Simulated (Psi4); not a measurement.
C5H5In, charge -1, doublet, at the geometry of the source list (a state made from the parent by changing its charge; the spin is typed, not shown lowest) (all electrons, no relativity) (a gas-phase anion, which may not be bound at this level), with bond 10-5 at 1.5 times its length; HF/STO-3G in Psi4.

The Psi4 input:
```
memory 2 GB

molecule mol {
-1 2
  In    1.501800    0.151700   -1.546400
  C     0.369900   -1.040900    0.483500
  C    -0.638200   -0.901100   -0.483900
  C    -0.919200    0.469000   -0.623200
  C    -0.083900    1.174800    0.257200
  C     0.713800    0.241200    0.941200
  H     0.727000   -1.974500    0.893000
  H    -1.190700   -1.707400   -0.944100
  H    -1.723600    0.891100   -1.207500
  H    -0.160850    2.762250    0.571450
  H     1.378200    0.463100    1.763700
}

set basis sto-3g
set reference uhf
set scf_type pk
set stability_analysis follow

energy('scf')
print_variables()
```

Question: Predict the main parts of the log of this Psi4 run.

Answer: 
```
   => Loading Basis Set <=

    Name: STO-3G
    Role: ORBITAL
    Keyword: BASIS

         ---------------------------------------------------------
                                   SCF
               by Justin Turney, Rob Parrish, Andy Simmonett
                          and Daniel G. A. Smith
                              UHF Reference
         ---------------------------------------------------------

  ==> Geometry <==

    Molecular point group: c1
    Full point group: C1

    Geometry (in Angstrom), charge = -1, multiplicity = 2:

       Center              X                  Y                   Z               Mass
    ------------   -----------------  -----------------  -----------------  -----------------
         IN           0.585432585608     0.056198266662    -0.603297015235   114.903878776000
         C           -0.546467414392    -1.136401733338     1.426602984765    12.000000000000
         C           -1.554567414392    -0.996601733338     0.459202984765    12.000000000000
         C           -1.835567414392     0.373498266662     0.319902984765    12.000000000000
         C           -1.000267414392     1.079298266662     1.200302984765    12.000000000000
         C           -0.202567414392     0.145698266662     1.884302984765    12.000000000000
         H           -0.189367414392    -2.070001733338     1.836102984765     1.007825032230
         H           -2.107067414392    -1.802901733338    -0.000997015235     1.007825032230
         H           -2.639967414392     0.795598266662    -0.264397015235     1.007825032230
         H           -1.077217414392     2.666748266662     1.514552984765     1.007825032230
         H            0.461832585608     0.367598266662     2.706802984765     1.007825032230

  Running in c1 symmetry.

  Rotational constants: A =      0.14741  B =      0.05988  C =      0.05930 [cm^-1]
  Rotational constants: A =   4419.30459  B =   1795.02005  C =   1777.66746 [MHz]
  Nuclear repulsion =  484.122625081945898

  Charge       = -1
  Multiplicity = 2
  Electrons    = 85
  Nalpha       = 43
  Nbeta        = 42

  ==> Algorithm <==

  SCF Algorithm Type is PK.
  DIIS enabled.
  MOM disabled.
  Fractional occupation disabled.
  Guess Type is SAD.
  Energy threshold   = 1.00e-06
  Density threshold  = 1.00e-06
  Integral threshold = 1.00e-12

  ==> Primary Basis <==

  Basis Set: STO-3G
    Blend: STO-3G
    Number of shells: 31
    Number of basis functions: 57
    Number of Cartesian functions: 59
    Spherical Harmonics?: true
    Max angular momentum: 2

  ==> Integral Setup <==

  Using in-core PK algorithm.
   Calculation information:
      Number of atoms:                  11
      Number of AO shells:              31
      Number of primitives:             93
      Number of atomic orbitals:        59
      Number of basis functions:        57

      Integral cutoff                 1.00e-12
      Number of threads:                 1

  Performing in-core PK
  Using 2734062 doubles for integral storage.
  We computed 105871 shell quartets total.
  Whereas there are 123256 unique shell quartets.

  ==> DiskJK: Disk-Based J/K Matrices <==

    J tasked:                  Yes
    K tasked:                  Yes
    wK tasked:                  No
    Schwarz Cutoff:          1E-12

  Minimum eigenvalue in the overlap matrix is 1.8349865294E-01.
  Reciprocal condition number of the overlap matrix is 6.4999546164E-02.
    Using symmetric orthogonalization.

  ==> Pre-Iterations <==

  SCF Guess: Superposition of Atomic Densities via on-the-fly atomic UHF (no occupation information).

   -------------------------
    Irrep   Nso     Nmo
   -------------------------
     A         57      57
   -------------------------
    Total      57      57
   -------------------------

  ==> Iterations <==

                        Total Energy        Delta E     RMS |[F,P]|

   @UHF iter SAD: -5866.33237403961357   -5.86633e+03   0.00000e+00
[...]
   @UHF iter  70: -5872.34118105460493   -7.62102e-05   2.05323e-04 ADIIS/DIIS
   @UHF iter  71: -5872.34115093875789    3.01158e-05   1.70599e-04 ADIIS/DIIS
   @UHF iter  72: -5872.33968436658415    1.46657e-03   2.32217e-04 ADIIS/DIIS
   @UHF iter  73: -5872.33988266328379   -1.98297e-04   2.10365e-04 ADIIS/DIIS
   @UHF iter  74: -5872.33915672655894    7.25937e-04   1.62062e-04 ADIIS/DIIS
   @UHF iter  75: -5872.34089927128844   -1.74254e-03   1.36343e-04 ADIIS/DIIS
   @UHF iter  76: -5872.34249088488104   -1.59161e-03   1.62850e-04 ADIIS/DIIS
   @UHF iter  77: -5872.34255710905290   -6.62242e-05   1.80292e-04 ADIIS/DIIS
   @UHF iter  78: -5872.34075138448043    1.80572e-03   1.47929e-04 ADIIS/DIIS
   @UHF iter  79: -5872.34028762918479    4.63755e-04   1.87660e-04 ADIIS/DIIS
   @UHF iter  80: -5872.34106992789748   -7.82299e-04   1.27772e-04 ADIIS/DIIS
   @UHF iter  81: -5872.34078498110193    2.84947e-04   1.45052e-04 ADIIS/DIIS
   @UHF iter  82: -5872.34109420101959   -3.09220e-04   1.37620e-04 ADIIS/DIIS
   @UHF iter  83: -5872.34014051878057    9.53682e-04   1.71786e-04 ADIIS/DIIS
   @UHF iter  84: -5872.33888532120636    1.25520e-03   2.34388e-04 ADIIS/DIIS
   @UHF iter  85: -5872.34078591427442   -1.90059e-03   1.54326e-04 ADIIS/DIIS
   @UHF iter  86: -5872.34085478279758   -6.88685e-05   1.51371e-04 ADIIS/DIIS
   @UHF iter  87: -5872.34102272675409   -1.67944e-04   1.37988e-04 ADIIS/DIIS
   @UHF iter  88: -5872.34119224684946   -1.69520e-04   2.07038e-04 ADIIS/DIIS
   @UHF iter  89: -5872.34094650728912    2.45740e-04   2.31875e-04 ADIIS/DIIS
   @UHF iter  90: -5872.34107886277252   -1.32355e-04   1.83060e-04 ADIIS/DIIS
   @UHF iter  91: -5872.34103214023253    4.67225e-05   1.98078e-04 ADIIS/DIIS
   @UHF iter  92: -5872.34120211505706   -1.69975e-04   2.06928e-04 ADIIS/DIIS
   @UHF iter  93: -5872.34129326070615   -9.11456e-05   1.48910e-04 ADIIS/DIIS
   @UHF iter  94: -5872.34026990067832    1.02336e-03   2.64287e-04 ADIIS/DIIS
   @UHF iter  95: -5872.33896916341473    1.30074e-03   4.03822e-04 ADIIS/DIIS
   @UHF iter  96: -5872.33990969297702   -9.40530e-04   2.60625e-04 ADIIS/DIIS
   @UHF iter  97: -5872.33944511191385    4.64581e-04   3.25624e-04 ADIIS/DIIS
   @UHF iter  98: -5872.33969544490810   -2.50333e-04   2.82576e-04 ADIIS/DIIS
   @UHF iter  99: -5872.34110378636979   -1.40834e-03   1.00047e-04 ADIIS/DIIS
   @UHF iter 100: -5872.34141704686499   -3.13260e-04   1.08514e-04 ADIIS/DIIS

PsiException: Could not converge SCF iterations in 100 iterations.

  Failed to converge.

Traceback (most recent call last):
  File "psi4", line 375, in <module>
  File "<string>", line 34, in <module>
  File "site-packages/psi4/driver/driver.py", line 533, in energy
  File "site-packages/psi4/driver/procrouting/proc.py", line 2760, in run_scf
  File "site-packages/psi4/driver/procrouting/proc.py", line 2047, in scf_helper
  File "site-packages/psi4/driver/procrouting/scf_proc/scf_iterator.py", line 93, in scf_compute_energy
  File "site-packages/psi4/driver/procrouting/scf_proc/scf_iterator.py", line 86, in scf_compute_energy
  File "site-packages/psi4/driver/procrouting/scf_proc/scf_iterator.py", line 609, in scf_iterate

psi4.driver.p4util.exceptions.SCFConvergenceError: Could not converge SCF iterations in 100 iterations.

Printing out the relevant lines from the Psithon --> Python processed input file:
    core.IO.set_default_namespace("mol")
    core.set_global_option("BASIS", "sto-3g")
    core.set_global_option("REFERENCE", "uhf")
    core.set_global_option("SCF_TYPE", "pk")
    core.set_global_option("STABILITY_ANALYSIS", "follow")
--> energy('scf')
    print_variables()

!-------------------------------------------------------!
!                                                       !
!  Could not converge SCF iterations in 100 iterations. !
!                                                       !
!-------------------------------------------------------!
```

The run did not converge; its last values are not results.
